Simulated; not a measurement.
Reaction (formal exchange of groups at a B–In bond): `C=C[B](C)[InH2]` + SiH₄ → `C=CB(C)[SiH3]` + `[InH3]`

Calculated with an electronic-structure code (gas phase, PBE0-D4/def2-TZVP geometries, no zero-point term in ΔE). CCSD(T)/CBS is the MP2 limit (def2-TZVPP, def2-QZVPP) plus CCSD(T) − MP2 in def2-TZVPP, frozen cores. This one scheme is used for every species. DFT in def2-TZVPP. B3LYP here is the variant with VWN-RPA as its local correlation; programs differ in this. Elements past krypton have def2 core potentials. For In outer-core shells are correlated without core-valence functions, which leaves a few kJ/mol of doubt a bond. Each species was taken in one conformer, which may not be the lowest.

```tsv
level	ΔE (kJ/mol)	difference from CCSD(T)/CBS
PBE0-D4	4.3	-12.0
B3LYP-D4	8.2	-8.1
ωB97X-V	5.0	-11.3
ωB97M-V	8.6	-7.7
B2PLYP	12.5	-3.8
PBE	5.9	-10.4
PBE0	4.9	-11.4
B3LYP	9.0	-7.3
HF/def2-TZVPP	5.6	-10.7
MP2/def2-TZVPP	21.2	4.9
SCS-MP2/def2-TZVPP	19.1	2.8
CCSD(T)/def2-TZVPP	14.1	-2.2
HF/def2-QZVPP	6.0	-10.3
SCS-MP2/def2-QZVPP	20.1	3.8
HF/CBS(def2)	6.0	-10.3
CCSD/CBS(def2)	15.6	-0.7
CCSD(T)/CBS	16.3	0
```

Largest T1 diagnostic among the species: 0.014.

In def2-TZVPP, CCSD(T) changes the Hartree–Fock value by +8.5 kJ/mol (the triples alone add +0.7 kJ/mol) and MP2 changes it by +15.6 kJ/mol.

CCSD(T)/CBS has its own doubt, a few kJ/mol and more with outer-core shells, so smaller differences from it don't rank the levels.

Wall-clock times of runs on species here (4 to 14 atoms): PBE0-D4/def2-TZVPP single point (4 runs), 0.45 to 3.4 s each; CCSD(T)/def2-TZVPP single point (4 runs), 1 s to 3.4 min each. They ran on 2 to 4 threads of AMD EPYC 9R45 or Arm Neoverse V1 (where recorded). Some hosts were shared, so the times are rough. The program was a development build.
